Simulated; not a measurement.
Reactions of `[OH][SnH2][CH2][SiH3]`.

Program: an electronic-structure code. Geometries: PBE0-D4/def2-TZVP. ΔE: electronic, gas phase. CCSD(T)/CBS adds triple-zeta CCSD(T) − MP2 to the extrapolated MP2 energy (def2 sets, frozen cores). This one scheme is used for every species. DFT in def2-TZVPP. B3LYP here is the variant with VWN-RPA as its local correlation; programs differ in this. def2 core potentials past Kr. For Br, Se, Sn outer-core shells are correlated without core-valence functions, which leaves a few kJ/mol of doubt a bond. Scalar relativity is left out up to krypton. One conformer a species, not always the lowest.

```csv
reaction,B3LYP-D4 (kJ/mol),CCSD/CBS(def2) (kJ/mol),CCSD(T)/CBS(def2) (kJ/mol)
`[OH][SnH2][CH2][SiH3]` + `OC[SiH](O)F` → `O[CH2][SnH2][OH]` + `O[SiH](F)C[SiH3]`,1,1,3
`[OH][SnH2][CH2][SiH3]` + `N[SiH3]` → `[OH][SnH2][NH][SiH3]` + `C[SiH3]`,-28,-26,-26
`[OH][SnH2][CH2][SiH3]` + `C=C[Se]CC` → `[CH3][SnH2][CH2][SiH3]` + `C=C[Se]CO`,81,86,86
`[OH][SnH2][CH2][SiH3]` + `B[SiH2]Br` → `[BH2][SnH2][OH]` + `[SiH3]C[SiH2]Br`,-25,-24,-23
`[OH][SnH2][CH2][SiH3]` → `CO[SiH2][SnH3]`,-13,4,7
`[OH][SnH2][CH2][SiH3]` + NH₃ → `[NH2][SnH2][CH2][SiH3]` + H₂O,29,27,26
`[OH][SnH2][CH2][SiH3]` + `CCF` → `FCCC[SiH3]` + `[OH][SnH3]`,44,50,51
`[OH][SnH2][CH2][SiH3]` + NH₃ → `[NH2][SnH2][OH]` + `C[SiH3]`,-6,-2,-1
`[OH][SnH2][CH2][SiH3]` → `O[CH]([SiH3])[SnH3]`,142,155,155
`[OH][SnH2][CH2][SiH3]` + `O[SiH3]` → `[OH][SnH2][O][SiH3]` + `C[SiH3]`,-61,-57,-55
```

Largest T1 diagnostic: 0.014, for `[OH][SnH2][O][SiH3]`.

Wall-clock times of runs on species here (3 to 14 atoms): PBE0-D4/def2-TZVPP single point (24 runs), 0.2 to 9.5 s each on 2 to 4 threads, plus one NVIDIA H100 GPU for 2 of the runs; CCSD(T)/def2-TZVPP single point (24 runs), 0.3 s to 6.7 min each on 2 to 4 threads, plus one NVIDIA H100 GPU for 2 of the runs. They ran on various AMD EPYC and Arm Neoverse processors (where recorded). Some hosts and some GPUs were shared, and the program was a development build.
